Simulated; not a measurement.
Species: Bk LXIX. Configuration: [Ar] 3d10 4s1. Calculated with a radial shooting solver on a logarithmic mesh with Libxc functionals: scalar-relativistic Kohn-Sham, LDA (Slater exchange, VWN5 correlation), spin-polarised, spherical densities, finite nucleus; open shells are filled with parallel spins first (spin-orbit coupling, left out, can overturn this in heavy ions); Fermi nuclear charge, rms radius 5.82 fm (estimated from 0.836 A^(1/3) + 0.57 fm).

Radial electron density D(r) = 4 pi r^2 rho(r):

```
   r/bohr * D(r) (the largest magnitude, 187, reaches the edge; | marks zero)
0.0008225 |      *
0.0009274 |       *
 0.001046 |        *
  0.00117 |         *
 0.001319 |           *
 0.001487 |             *
 0.001663 |              *
 0.001875 |                 *
 0.002097 |                   *
 0.002365 |                     *
 0.002666 |                        *
 0.002982 |                          *
 0.003362 |                             *
 0.003791 |                                *
  0.00424 |                                  *
 0.004781 |                                    *
 0.005348 |                                      *
 0.006029 |                                       *
 0.006798 |                                        *
 0.007604 |                                         *
 0.008573 |                                        *
 0.009589 |                                        *
  0.01081 |                                      *
  0.01219 |                                     *
  0.01363 |                                    *
  0.01537 |                                   *
  0.01733 |                                   *
  0.01939 |                                    *
  0.02186 |                                      *
  0.02445 |                                          *
  0.02757 |                                              *
  0.03108 |                                                  *
  0.03477 |                                                     *
   0.0392 |                                                      *
   0.0442 |                                                     *
  0.04943 |                                                  *
  0.05574 |                                              *
  0.06234 |                                          *
  0.07029 |                                        *
  0.07925 |                                        *
  0.08864 |                                          *
  0.09995 |                                             *
   0.1118 |                                              *
    0.126 |                                            *
   0.1421 |                                       *
    0.159 |                               *
   0.1792 |                     *
   0.2021 |             *
    0.226 |       *
   0.2548 |    *
    0.285 |  *
   0.3214 |*
   0.3624 |*
   0.4053 *
    0.457 *
   0.5152 *
   0.5763 *
   0.6498 *
   0.7268 *
```

D(r) has 3 maxima, at r = 0.00766, 0.0392, 0.112 bohr, and minima at 0.0163, 0.0737 bohr, inside which lie 1.86, 10.98 electrons.

Run time: the run behind this took 0.16 s of wall time on one thread (processor not recorded).
